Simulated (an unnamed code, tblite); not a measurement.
Cost and result up the ladder for CrCl tetrapyrazinoporphyrazine (C24H8ClCrN16) (50 atoms). Charge 0, multiplicity 4. Geometry: r2SCAN-D4/def2-SVP.

Cartesian coordinates in Å:
```
C 1.9619 -3.5909 -4.9653
C 1.2465 -2.6399 -5.7337
N 0.5910 -1.6106 -5.1970
C 0.6818 -1.5628 -3.8677
C 1.3934 -2.5085 -3.1035
N 2.0448 -3.5429 -3.6356
C 1.2530 -2.1140 -1.7048
N 1.7938 -2.7728 -0.7011
C 1.6581 -2.4251 0.5615
N 0.9600 -1.3499 1.0737
C 1.0725 -1.3403 2.4495
N 0.5539 -0.4757 3.2965
C -0.1855 0.5517 2.9339
N -0.5499 0.9239 1.6554
C -1.3243 2.0654 1.7108
N -1.8575 2.7292 0.7065
C -1.7261 2.3785 -0.5559
N -1.0339 1.2993 -1.0675
C -1.1410 1.2934 -2.4438
N -0.6185 0.4317 -3.2912
C 0.1139 -0.6005 -2.9280
N 0.4749 -0.9750 -1.6492
C -1.9628 2.4308 -2.8470
N -2.3405 2.8193 -4.0651
C -3.0944 3.9188 -4.0579
C -3.4617 4.6007 -2.8719
N -3.0872 4.2050 -1.6552
C -2.3283 3.1089 -1.6675
C -1.4817 2.4481 3.1110
N -2.1497 3.4711 3.6445
C -2.0726 3.5150 4.9747
C -1.3572 2.5640 5.7430
N -0.6960 1.5386 5.2057
C -0.7703 1.5023 3.8751
C 1.8823 -2.4860 2.8538
N 2.2468 -2.8837 4.0730
C 2.9987 -3.9844 4.0658
C 3.3666 -4.6659 2.8797
N 2.9944 -4.2685 1.6628
C 2.2482 -3.1638 1.6742
H 2.4792 -4.4169 -5.4685
H 1.2157 -2.7369 -6.8258
H -3.4374 4.2955 -5.0292
H -4.0863 5.5002 -2.9344
H -2.5978 4.3355 5.4787
H -1.3342 2.6556 6.8358
H 3.3367 -4.3648 5.0375
H 3.9865 -5.5687 2.9425
Cr 0.1678 0.1150 -0.0140
Cl 1.9722 1.3510 -0.1645
```

The unnamed code on 2 threads of AMD EPYC 7R13 on a shared host and a share (18 GiB) of an NVIDIA H100 80GB HBM3; xTB runs through tblite on one thread. Times are rough, summed over both states, and most runs start from the orbitals of an earlier one. PBE0-D4/def2-SVP serves as the yardstick here, not as an exact answer. The other state is a quintet, and no other spin of it was run.

The xTB rows come from tblite. B3LYP takes the VWN-RPA correlation. Single mean-field runs in def2-SVP are fitted with def2-universal-jkfit.

Run but left out: HF/def2-SVP (quartet: ⟨S²⟩ 7.64, where a pure state has 3.75); PBE-D4/def2-SVP (charge +1 quintet: an occupied level 0.04 eV above an empty one).

Raw xTB energies of ions are shifted by several eV, and xTB has no spin-polarisation term.

```csv
level,functions,wall time,vertical IE (eV),difference from PBE0-D4/def2-SVP (eV)
GFN1-xTB,194,-,12.81,5.42
GFN2-xTB,186,-,11.73,4.33
B3LYP-D4/def2-SVP,649,26 s,7.36,-0.03
PBE0-D4/def2-SVP (with forces),649,27 s,7.39,0.00
r2SCAN-D4/def2-SVP (with forces),649,30 s,7.44,0.04
r2SCANh-D4/def2-SVP,649,30 s,7.41,0.01
```
